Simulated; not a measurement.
Values are calculated unless marked as measured or tabulated.
All-electron atom: Tl in [Xe] 4f14 5d9 6s2 6p1 7p1 (not the ground configuration). Code: a radial shooting solver on a logarithmic mesh with Libxc functionals. Model: scalar-relativistic Kohn-Sham, r2SCAN, spin-polarised, spherical densities, finite nucleus; open shells are filled with parallel spins first (spin-orbit coupling, left out, can overturn this in heavy ions); meta-GGA in the generalised Kohn-Sham scheme; Fermi nuclear charge, rms radius 5.4759 fm.

Normalised radial functions P(r) = r R(r), r in bohr:

| r | 5p down | 5d up |
|---|---|---|
| 0.002062 | 0.0090 | 0.0001 |
| 0.002908 | 0.0157 | 0.0002 |
| 0.004102 | 0.0272 | 0.0004 |
| 0.00574 | 0.0461 | 0.0011 |
| 0.008097 | 0.0771 | 0.0027 |
| 0.01142 | 0.1244 | 0.0065 |
| 0.01611 | 0.1891 | 0.0154 |
| 0.02273 | 0.2620 | 0.0349 |
| 0.0318 | 0.3104 | 0.0729 |
| 0.04486 | 0.2758 | 0.1408 |
| 0.06328 | 0.0901 | 0.2361 |
| 0.08926 | -0.2237 | 0.3184 |
| 0.1259 | -0.4374 | 0.2890 |
| 0.1776 | -0.2170 | 0.0490 |
| 0.2485 | 0.3670 | -0.3146 |
| 0.3506 | 0.6297 | -0.4791 |
| 0.4945 | 0.0015 | -0.1374 |
| 0.6975 | -0.9203 | 0.5141 |
| 0.9839 | -1.1556 | 0.9389 |
| 1.388 | -0.6990 | 0.8695 |
| 1.942 | -0.2353 | 0.5302 |
| 2.74 | -0.0396 | 0.2165 |
| 3.864 | -0.0029 | 0.0558 |
| 5.451 | -0.0001 | 0.0071 |
| 7.689 | 0.0000 | 0.0004 |
| 10.85 | 0.0000 | 0.0000 |
| 15.18 | 0.0000 | 0.0000 |
| 21.41 | 0.0000 | 0.0000 |
| 30.2 | 0.0000 | 0.0000 |

5p down: eigenvalue -87.349 eV, 3 radial nodes at r = 0.0704, 0.203, 0.495 bohr, <r> = 1.00 bohr, 90 % of the charge inside 1.45 bohr. 5d up: eigenvalue -25.245 eV, 2 radial nodes at r = 0.186, 0.534 bohr, <r> = 1.34 bohr, 90 % of the charge inside 2.04 bohr.

Time and hardware: the calculation behind this took 0.67 s on one thread (processor not recorded).
